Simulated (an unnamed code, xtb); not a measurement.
# C2H4FGa: which of two isomers lies lower

Structure a: `C=[CH][GaH][F]`, a singlet. Structure b: `FC[CH2][Ga]`, a singlet. Both are isolated molecules in the gas phase, relaxed with B3LYP-D3(BJ)/def2-SVP; the shapes shown needn't be the lowest conformers.

a (Å):

```xyz
8

C    -1.0204    1.0863    0.6815
C    -1.8654    0.2367    1.2877
F     0.2157   -1.3716   -0.6739
Ga    0.3241    0.3916   -0.5432
H    -1.1073    2.1595    0.8910
H    -2.6398    0.5790    1.9859
H    -1.8172   -0.8434    1.1097
H     1.4492    1.0331   -1.4139
```

b (Å):

```xyz
8

C    -2.2533    1.9982    0.0134
C    -0.7569    1.9040    0.0293
F    -2.7910    0.9912    0.8993
Ga   -0.3820    0.3044    1.3831
H    -2.6522    2.9511    0.3947
H    -2.7111    1.7862   -0.9653
H    -0.3251    1.6595   -0.9558
H    -0.2665    2.8201    0.3993
```

Runs give these differences E(b) − E(a): GFN2-xTB +8.4 kcal/mol; HF/STO-3G +14.4 kcal/mol (at GFN2-xTB geometries); r2SCAN-D4/def2-SVP +21.6 kcal/mol (at GFN2-xTB geometries).

Problem. Estimate E(b) − E(a) at the level CCSD(T)/def2-TZVP.

Solution. Calculated at CCSD(T)/def2-TZVP: E(b) − E(a) = +26.4 kcal/mol, so structure a lies lower.

Level by level:

```csv
level,geometry,E(b) − E(a) (kcal/mol),departure from the last row (kcal/mol),"job, with rough time for the two"
GFN2-xTB,GFN2-xTB,+8.4,−17.9,optimisation
HF/STO-3G,GFN2-xTB,+14.4,−11.9,"single point, 0.82 s"
r2SCAN-D4/def2-SVP,GFN2-xTB,+21.6,−4.7,"single point, 2.7 s"
B3LYP-D3(BJ)/def2-SVP,B3LYP-D3(BJ)/def2-SVP,+16.8,−9.5,"optimisation, 24 s"
HF/def2-TZVP,B3LYP-D3(BJ)/def2-SVP,+27.1,+0.7,part of the CCSD(T) run
MP2/def2-TZVP,B3LYP-D3(BJ)/def2-SVP,+29.0,+2.6,part of the CCSD(T) run
CCSD(T)/def2-TZVP,B3LYP-D3(BJ)/def2-SVP,+26.4,,"single point, 99 s"
```

As drawn, b has 1 C–F, 1 C–C, 1 C–H in place of 1 C=C, 1 F–Ga, 1 Ga–H.

None of the levels shown reverses the order. The largest departure from CCSD(T)/def2-TZVP is that of GFN2-xTB, 17.9 kcal/mol.

With harmonic frequencies from B3LYP-D3(BJ)/def2-SVP (ideal gas, rigid rotor, one conformer each, 400 K, 1 atm): the zero-point term adds +3.1 kcal/mol; ΔH is +29.0 and ΔG +29.5 kcal/mol.

The correlated steps freeze 12 core orbitals; the filled d shell of Ga is correlated, in a basis made for valence electrons. Run with the unnamed code, xtb 6.7.1; the last row on 2 threads of Arm Neoverse V2 on a shared host.
